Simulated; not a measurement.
Dispersion coefficients C6 (hartree bohr^6) between ground-configuration atoms and ions, from the Casimir-Polder integral (3/pi) of alpha_A(iw) alpha_B(iw). All-electron calculation, non-relativistic Kohn-Sham, LDA (Slater exchange, VWN5 correlation), spin-unpolarised, spherical densities, point nucleus. Program: a radial shooting solver on a logarithmic mesh with Libxc functionals. Response by self-consistent Sternheimer equations with the Hartree and adiabatic LDA kernel. For heavy and open-shell atoms this level of theory can miss by tens of per cent.

C6       Es     He+   Ca2+   Hs3+      W   Sg3+    Ta
Es     3860
He+   13.86  0.1471
Ca2+  125.0   1.277  11.11
Hs3+  646.2   4.368  38.56  155.7
W      1976   9.260  83.05  389.1   1098
Sg3+  320.4   3.021  26.35  94.25  208.7  63.06
Ta     2169   9.749  87.55  417.2   1193  220.8  1298

Static polarisabilities (bohr^3): Es ([Rn] 5f11 7s2) 220.7, He+ (1s1) 0.3652, Ca2+ ([Ar]) 3.350, Hs3+ ([Rn] 5f14 6d4 7s1) 22.90, W ([Xe] 4f14 5d4 6s2) 86.43, Sg3+ ([Rn] 5f14 6d3) 9.084, Ta ([Xe] 4f14 5d3 6s2) 97.65. The combination rule 2 Ca Cb / ((alpha_b/alpha_a) Ca + (alpha_a/alpha_b) Cb) gives 417.4 for Ta-Hs3+, against 417.2 from the integral.

Run times: 7 timed runs behind this took 0.04 to 0.93 s of wall time each (median 0.73 s), on one thread (processor not recorded).
